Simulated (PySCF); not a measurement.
Species: C5H7ClO3Si.
Atom-mapped SMILES: `[CH3:1][Si:2]([OH:3])([OH:4])[c:5]1[o:6][cH:7][cH:8][c:9]1[Cl:10]`

Geometry (GFN2-xTB, Å), atoms numbered from 1 in this order:
```xyz
17
C5H7ClO3Si angstrom
C     -2.123   -1.130   -0.576
Si    -1.207    0.512   -0.352
O     -1.785    1.445    0.858
O     -1.396    1.347   -1.723
C      0.622    0.183    0.000
O      1.537    0.206   -0.994
C      2.734   -0.097   -0.477
C      2.643   -0.328    0.862
C      1.273   -0.149    1.162
Cl     0.546   -0.312    2.702
H     -3.186   -0.961   -0.709
H     -1.764   -1.664   -1.449
H     -1.992   -1.779    0.285
H     -1.701    1.164    1.765
H     -1.207    2.282   -1.756
H      3.571   -0.115   -1.147
H      3.428   -0.590    1.540
```

Probes without a nucleus sit at each ring's centroid and 1 Å off its mean plane on both sides; NICS is minus the shielding there, NICSzz its component along the normal. Level: GIAO PBE0/pcSseg-1 (PySCF, non-relativistic, gas phase) on the GFN2-xTB geometry, one conformer.

Ring bond lengths (Å), with Mayer bond orders in brackets: C5–O6 1.351 (1.00), O6–C7 1.338 (1.11), C7–C8 1.362 (1.58), C8–C9 1.414 (1.23), C9–C5 1.373 (1.47).

Q: Give the NICS values of each ring in ppm.

A: 
```csv
ring,type,NICS(0),"NICS(1), two faces","NICS(1)zz, two faces",rms pucker (Å),"centre to ring atoms, mean (Å)"
C5–O6–C7–C8–C9,5-membered ring with O; formal bonds all aromatic,-12.6,-10.5 / -10.5,-25.5 / -25.5,0.00,1.16
```

Q: What do they say, and how far can they be read as aromaticity?

A: 
- C5–O6–C7–C8–C9: mean NICS(1)zz -25.5 ppm, shielded. For a flat ring without four-coordinate atoms the NICS criterion counts such a value as aromatic.

Q: How equal are the bonds by HOMA? HOMA = 1 − mean of α(R − Ropt)² over the ring bonds, with Krygowski's 1993 parameters (CC: Ropt 1.388 Å, α 257.7 Å⁻²; CO: Ropt 1.265 Å, α 157.38 Å⁻²).

A: 
- C5–O6–C7–C8–C9: HOMA 0.52; the largest term is that of C5–O6, α(R − Ropt)² = 1.15.

Q: At the first NICS(1) probe listed for ring C5–O6–C7–C8–C9, 1 Å off the ring, what do the in-plane components average?

A: The isotropic value is a third of the trace: (3 × -10.5 − (-25.5))/2 = -3.0 ppm.

Q: List the ring angles and the Hirshfeld charges of the ring atoms.

A: 
- C5–O6–C7–C8–C9: C5 107.8° (-0.067 e), O6 108.5° (-0.053 e), C7 111.0° (+0.017 e), C8 104.6° (-0.096 e), C9 108.1° (-0.029 e); sum 540.0° against 540° for a flat convex ring.

The PBE0/pcSseg-1 NMR shielding run behind this (17 atoms in its input) took 80 s of wall time on one thread of Arm Neoverse N1, with a peak memory of 0.9 GiB. The host was shared with other jobs.
